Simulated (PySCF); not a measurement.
Level of theory: PySCF with PBE-D3(BJ)/def2-TZVP // B3LYP-D3(BJ)/def2-TZVP. All species are isolated molecules in the gas phase. Delta-SCF ions had no search for a lower state. 

Reference species (SMILES): `FC(C)(F)F` (neutral, multiplicity 1).

```yaml
vertical ionisation energy (Delta-SCF): 12.86 eV
dipole_moment: 2.20 D
```

Changed species: `C(F)(Br)(F)F` (X = bromo; the reference has X = methyl).

Question: Give the shifts of the vertical ionisation energy (Delta-SCF) and dipole moment.

Answer: the vertical ionisation energy (Delta-SCF) falls by 1.24 eV, to 11.62 eV; the dipole moment drops by 1.95 D, to 0.25 D.
